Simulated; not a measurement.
Values are calculated unless marked as measured or tabulated.
Species: Mo2+. Configuration: [Ar] 3d10 4s1 4p6 4d5 (not the ground configuration).

Level of theory: scalar-relativistic Kohn-Sham, BLYP, spin-polarised, spherical densities, finite nucleus; open shells are filled with parallel spins first (spin-orbit coupling, left out, can overturn this in heavy ions); Fermi nuclear charge, rms radius 4.4091 fm (a radial shooting solver on a logarithmic mesh with Libxc functionals).

Energy parts (hartree):
total: -4046.20038
kinetic: 4172.02027
electron-nucleus: -9720.31949
Hartree: 1625.66118
exchange-correlation: -123.56234

Orbitals (lengths in bohr, moments of r in powers of bohr):
\begin{tabular}{lrrrr}
orbital & occ. & eigenvalue (hartree) & <1/r> & <r> \\ \hline
1s up & 1 & -729.4283 & 43.55 & 0.03517 \\
1s down & 1 & -729.4201 & 43.55 & 0.03517 \\
2s up & 1 & -103.7217 & 9.804 & 0.1537 \\
2s down & 1 & -103.6924 & 9.805 & 0.1537 \\
2p up & 3 & -92.82492 & 9.534 & 0.1339 \\
2p down & 3 & -92.80114 & 9.535 & 0.1339 \\
3s up & 1 & -18.31730 & 3.366 & 0.4290 \\
3s down & 1 & -18.29464 & 3.365 & 0.4289 \\
3p up & 3 & -14.74796 & 3.202 & 0.4306 \\
3p down & 3 & -14.72328 & 3.202 & 0.4304 \\
3d up & 5 & -8.93778 & 2.969 & 0.4153 \\
3d down & 5 & -8.90512 & 2.970 & 0.4148 \\
4s up & 1 & -3.17082 & 1.243 & 1.097 \\
4s down & 0 & -3.01088 & 1.249 & 1.094 \\
4p up & 3 & -2.20562 & 1.107 & 1.214 \\
4p down & 3 & -2.04346 & 1.108 & 1.218 \\
4d up & 5 & -0.85340 & 0.8005 & 1.654 \\
4d down & 0 & -0.71508 & 0.7651 & 1.750 \\
\end{tabular}

The highest occupied level is 4d up at -23.222 eV. The configuration is held as typed, so some empty levels lie below it. The electron density at the nucleus is 9.258e+04 e/bohr^3 (large components only).

The run behind this took 0.35 s of wall time on one thread (processor not recorded).
